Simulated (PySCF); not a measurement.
Isomers of C10H14, mass 134.110 u with the commonest isotopes. Level of theory: PBE0-D3(BJ)/def2-SVP geometry optimisation, gas phase (PySCF). One conformer each, none proved a minimum here; rigid rotors.

Task: Order these by dipole moment, smallest first.
A. `[CH3:1][c:2]1[cH:3][cH:4][c:5]([CH:6]([CH3:7])[CH3:8])[cH:9][cH:10]1` with C4–C5–C6–C7 -63° (p-cymene)
B. tert-butylbenzene, `CC(C)(C)C1=CC=CC=C1`
C. `[CH:1]#[C:2][C@H:3]1[CH2:4][C:5]12[CH2:6][CH2:7][CH2:8][CH2:9][CH2:10]2` with C2–C3–C4–C5 110°, C3–C4–C5–C6 -110°, C4–C5–C6–C7 -89°, C5–C6–C7–C8 -54°

Result: A (0.08 D), B (0.40 D), C (1.11 D).

Task: Order these by out-of-plane moment Σ m c² = (Ia + Ib − Ic)/2, largest first.
A. tert-butylbenzene (`CC(C)(C)C1=CC=CC=C1`)
B. `[CH3:1][c:2]1[cH:3][cH:4][c:5]([CH:6]([CH3:7])[CH3:8])[cH:9][cH:10]1` with C4–C5–C6–C7 -63°
C. `[CH:1]#[C:2][C@H:3]1[CH2:4][C:5]12[CH2:6][CH2:7][CH2:8][CH2:9][CH2:10]2` with C2–C3–C4–C5 110°, C3–C4–C5–C6 -110°, C4–C5–C6–C7 -89°, C5–C6–C7–C8 -54°

Result: B (56.13 u·Å²), A (55.49 u·Å²), C (47.38 u·Å²).

Task: Order these by rotational constant C, smallest first.
A. tert-butylbenzene, `CC(C)(C)C1=CC=CC=C1`
B. `[CH:1]#[C:2][C@H:3]1[CH2:4][C:5]12[CH2:6][CH2:7][CH2:8][CH2:9][CH2:10]2` with C2–C3–C4–C5 110°, C3–C4–C5–C6 -110°, C4–C5–C6–C7 -89°, C5–C6–C7–C8 -54°
C. `[CH3:1][c:2]1[cH:3][cH:4][c:5]([CH:6]([CH3:7])[CH3:8])[cH:9][cH:10]1` with C4–C5–C6–C7 -63° (p-cymene)

Result: C (686.8 MHz), B (764.7 MHz), A (818.8 MHz).

| SMILES | point group | Ia (u·Å²) | Ib (u·Å²) | Ic (u·Å²) | κ | μa (D) | μb (D) | μc (D) |
| --- | --- | --- | --- | --- | --- | --- | --- | --- |
| Cc1ccc(C(C)C)cc1 | – | 154.53 | 693.58 | 735.86 | -0.97 | 0.06 | 0.01 | 0.06 |
| C#C[C@H]1CC12CCCCC2 | C1 | 179.92 | 575.72 | 660.88 | -0.89 | 1.09 | 0.19 | 0.15 |
| CC(C)(C)c1ccccc1 | Cs | 197.27 | 530.90 | 617.19 | -0.85 | 0.40 | 0.02 | 0.00 |

Timing: 3 timed runs behind this (PBE0-D3(BJ)/def2-SVP geometry optimisation; inputs of 24 atoms) needed 96 s to 2.2 min of wall time each, on one thread of various AMD EPYC and Arm Neoverse processors. The hosts were shared, so the times are rough.
